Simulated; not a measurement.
Values are calculated unless marked as measured or tabulated.
Correlation energies from several functionals, in hartree. Species: S+ [Ne] 3s2 3p3; Bk32+ [Kr] 4d10 4f14 5s2 5p3; Tc [Kr] 4d5 5s2. Level of theory: non-relativistic Kohn-Sham, PBE, spin-polarised, spherical densities, point nucleus (a radial shooting solver on a logarithmic mesh with Libxc functionals). Every spin shell is full or empty, so the densities are truly spherical. Functionals are evaluated on that one density, not self-consistently.

functional        S+    Bk32+       Tc
PW92         -1.1567  -7.8844  -3.9374
VWN5         -1.1627  -7.9128  -3.9554
PZ           -1.1512  -7.9002  -3.9298
Chachiyo     -1.1333  -7.8216  -3.8782
PBEsol      -0.63551  -4.8786  -2.4443
LYP         -0.58857  -3.7822  -2.0792
PW91        -0.59624  -4.7388  -2.3253
AM05         -1.0479  -7.4484  -3.6544
TPSS        -0.54702  -4.3369  -2.1482
revTPSS     -0.56135  -4.3594  -2.1790
B95         -0.62982  -5.7700  -2.5959
Tao-Mo      -0.49507  -4.2523  -2.0637

Time and hardware: 3 timed runs behind this needed 0.12 to 0.22 s of wall time each, on one thread (processor not recorded).
